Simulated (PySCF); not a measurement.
How do the members of this family differ from one of them?

PySCF, CAM-B3LYP/def2-SVPD, density fitting, gas phase; each molecule at its own PBE0-D3(BJ)/def2-SVP geometry, one conformer. Singlet excitations by full TDDFT with frozen cores and triplets by Tamm–Dancoff TDDFT. 

Reference: `C[Te]C`, with HOMO energy -6.90 eV, LUMO energy 0.23 eV, lowest singlet excitation 3.65 eV, lowest triplet excitation 3.19 eV, mean polarisability 69.2 au and dipole moment 1.24 D.

Changes against it:

```
        molecule                      change  Δ HOMO energy (eV)  Δ LUMO energy (eV)  Δ lowest singlet excitation (eV)  Δ lowest triplet excitation (eV)  Δ mean polarisability (au)  Δ dipole moment (D)
  CC(C)[Te]C(C)C    ligand (both): Me to iPr               +0.10               +0.21                             +0.07                             +0.07                       +50.7                +0.34
      [H][Te][H]      ligand (both): Me to H               -0.88               -0.01                             +0.48                             +0.48                       -25.5                -1.06
      C=C[Te]C=C  ligand (both): Me to vinyl               +0.02               -0.07                             -0.10                              0.00                       +26.4                -0.58
        CO[Te]OC    ligand (both): Me to OMe               -0.64               -1.05                             -0.76                             -0.98                        +6.0                -0.90
          F[Te]F      ligand (both): Me to F               -1.36               -2.27                             -1.46                             -1.74                       -30.9                +1.92
        Cl[Te]Cl     ligand (both): Me to Cl               -1.17               -2.28                             -1.38                             -1.55                        -0.2                +0.97
[SiH3][Te][SiH3]   ligand (both): Me to SiH3               -0.74               -0.20                             +0.64                             +0.76                       +32.8                -0.55
[GeH3][Te][GeH3]   ligand (both): Me to GeH3               -0.60               -0.44                             +0.31                             +0.41                       +41.5                -0.36
```

Rows whose labels were lost:

```tsv
row	Δ HOMO energy (eV)	Δ LUMO energy (eV)	Δ lowest singlet excitation (eV)	Δ lowest triplet excitation (eV)	Δ mean polarisability (au)	Δ dipole moment (D)
P	-0.98	-2.43	-1.48	-1.64	+16.7	+0.44
Q	-0.62	-0.50	0.00	+0.04	+13.7	-1.15
R	-2.36	-2.04	-0.02	-0.05	-2.8	+3.55
```

Task: Which row belongs to which of `C#C[Te]C#C` (ligand (both): Me to CCH), `Br[Te]Br` (ligand (both): Me to Br) and `N#C[Te]C#N` (ligand (both): Me to CN)?

Result: P = `Br[Te]Br`, Q = `C#C[Te]C#C` and R = `N#C[Te]C#N`. P and Q are told apart most clearly by the LUMO energy (-2.43 against -0.50 eV); P and R are told apart most clearly by the dipole moment (+0.44 against +3.55 D); Q and R are told apart most clearly by the dipole moment (-1.15 against +3.55 D); P comes close to the labelled row of `Cl[Te]Cl` in every column.

Task: Which row has the smallest HOMO–LUMO gap and which the largest, and does the HOMO or the LUMO shift more there?

Result: Smallest, counted from the reference: P, -1.45 eV (HOMO -0.98, LUMO -2.43), the larger shift being that of the LUMO. Largest: `[H][Te][H]`, +0.87 eV (HOMO -0.88, LUMO -0.01), the larger shift being that of the HOMO.

Task: Fit a straight line for the change of the lowest singlet excitation against that of the lowest triplet excitation over the labelled rows, and test it on P, Q and R.

Result: Over the 8 labelled rows the slope is 0.85 eV/eV, the intercept 0.00 eV, r = 1.00 and the standard error 0.066 eV. P: predicted -1.40, computed -1.48 eV; Q: predicted +0.03, computed 0.00 eV; R: predicted -0.05, computed -0.02 eV. The mean miss is 0.046 eV, against 0.58 eV for guessing the labelled rows' mean: the line carries over to these rows.

Run times: 12 timed runs behind this (TDDFT CAM-B3LYP/def2-SVPD; inputs of 3 to 21 atoms) took 1.8 s to 2.4 min of wall time each (median 28 s), on one thread of Arm Neoverse V1 or Intel Xeon at 2.5 GHz (where recorded). Some hosts were shared with other jobs.
